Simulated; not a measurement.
Input (wB97M-V/def2-TZVPD):

Input:
```yaml
crystal:
  periodic: [false, false, false]
  atoms:
    - {symbol: C, position_ang: [1.91623172, 0.40905177, 0.97483791]}
    - {symbol: C, position_ang: [1.16642263, 0.31831302, -0.30121380]}
    - {symbol: C, position_ang: [-0.34206676, -0.07248496, -0.18092180]}
    - {symbol: C, position_ang: [-1.08706441, 0.97042996, 0.65764564]}
    - {symbol: C, position_ang: [-0.47430030, -1.45264794, 0.46988755]}
    - {symbol: C, position_ang: [-0.93604635, -0.11335931, -1.59192697]}
    - {symbol: H, position_ang: [1.94096619, 1.32651635, 1.54622793]}
    - {symbol: H, position_ang: [2.39262861, -0.45951060, 1.40783329]}
    - {symbol: H, position_ang: [1.63871027, -0.42160061, -0.95595939]}
    - {symbol: H, position_ang: [1.20850944, 1.27955993, -0.82414083]}
    - {symbol: H, position_ang: [-2.15053944, 0.72842224, 0.71784762]}
    - {symbol: H, position_ang: [-0.99481307, 1.96631485, 0.21737117]}
    - {symbol: H, position_ang: [-0.69419915, 1.01326426, 1.67474372]}
    - {symbol: H, position_ang: [0.06155616, -2.21092871, -0.10631272]}
    - {symbol: H, position_ang: [-0.07089550, -1.45149056, 1.48375619]}
    - {symbol: H, position_ang: [-1.52283983, -1.75371574, 0.52551312]}
    - {symbol: H, position_ang: [-0.85301684, 0.85944625, -2.08212674]}
    - {symbol: H, position_ang: [-0.42104775, -0.84870662, -2.21448712]}
    - {symbol: H, position_ang: [-1.99407821, -0.38338631, -1.56011742]}
basis:
  gaussian:
    orbitals: def2-TZVPD
hamiltonian:
  xc: {name: wB97M-V}
magnetization: {spin_polarized: true, initial_magnetization: 1}
output: {forces: true}
```

Output:

```
Functional definition: wB97M-V
integrals: 0.46 GiB planned
1707 factors; their error is unknown
integrals: 0.50 GiB planned
722 factors; integrals over basis functions are off by at most 1.3e-6 eV
0.60 GiB of the device are held for the grids
2.68 GiB of device memory are held for the factors and their scratch space
mean field: 4.42 GiB planned
mean field evaluation 1: about -6423.3974 eV, gradient 4.1e1 eV
mean field evaluation 2: about -6426.7526 eV, gradient 3.1e1 eV
mean field evaluation 4: about -6431.3575 eV, gradient 1.6e0 eV
mean field evaluation 8: about -6431.3909 eV, gradient 9.6e-2 eV
mean field evaluation 16: about -6431.3253 eV, gradient 7.6e-4 eV
mean field -6431.32530058 eV, -236.3468454873 hartree, gradient 2.9e-5 eV, S^2 0.753647; 0 other end points of the search recorded, 0 dependent functions left out
the calculation of the forces begins
reference -6431.32537301 eV, -236.3468481491 hartree; 25, 24 occupied and 314, 315 virtual orbitals, 1707 factors
Total energy: -6431.32537301 eV, -236.3468481491 hartree
Atom 0 at     1.916232     0.409052     0.974838 Å, force    -0.039879    -0.014055     0.051240 eV/Å
Atom 1 at     1.166423     0.318313    -0.301214 Å, force    -0.162965    -0.038811    -0.030980 eV/Å
Atom 2 at    -0.342067    -0.072485    -0.180922 Å, force     0.079725     0.019294     0.011192 eV/Å
Atom 3 at    -1.087064     0.970430     0.657646 Å, force     0.049393    -0.062977    -0.057259 eV/Å
Atom 4 at    -0.474300    -1.452648     0.469888 Å, force     0.011622     0.086384    -0.045685 eV/Å
Atom 5 at    -0.936046    -0.113359    -1.591927 Å, force     0.036398     0.002782     0.082882 eV/Å
Atom 6 at     1.940966     1.326516     1.546228 Å, force    -0.003552    -0.010634    -0.017231 eV/Å
Atom 7 at     2.392629    -0.459511     1.407833 Å, force    -0.008785     0.010060    -0.015627 eV/Å
Atom 8 at     1.638710    -0.421601    -0.955959 Å, force    -0.006613    -0.011620    -0.002355 eV/Å
Atom 9 at     1.208509     1.279560    -0.824141 Å, force    -0.011402     0.007316    -0.000888 eV/Å
Atom 10 at    -2.150539     0.728422     0.717848 Å, force     0.002720    -0.013890    -0.007433 eV/Å
Atom 11 at    -0.994813     1.966315     0.217371 Å, force     0.009566    -0.004462    -0.014164 eV/Å
Atom 12 at    -0.694199     1.013264     1.674744 Å, force     0.014721    -0.012832     0.008667 eV/Å
Atom 13 at     0.061556    -2.210929    -0.106313 Å, force     0.005794     0.010452    -0.013008 eV/Å
Atom 14 at    -0.070896    -1.451491     1.483756 Å, force     0.007213     0.016857     0.010968 eV/Å
Atom 15 at    -1.522840    -1.753716     0.525513 Å, force    -0.004443     0.014436    -0.005238 eV/Å
Atom 16 at    -0.853017     0.859446    -2.082127 Å, force     0.007376     0.006224     0.014491 eV/Å
Atom 17 at    -0.421048    -0.848707    -2.214487 Å, force     0.009968    -0.004023     0.013697 eV/Å
Atom 18 at    -1.994078    -0.383386    -1.560117 Å, force     0.003141    -0.000502     0.016729 eV/Å
Dipole moment:    -0.048696    -0.010445    -0.024131 e Å
```

It need not be the lowest isomer of its formula.
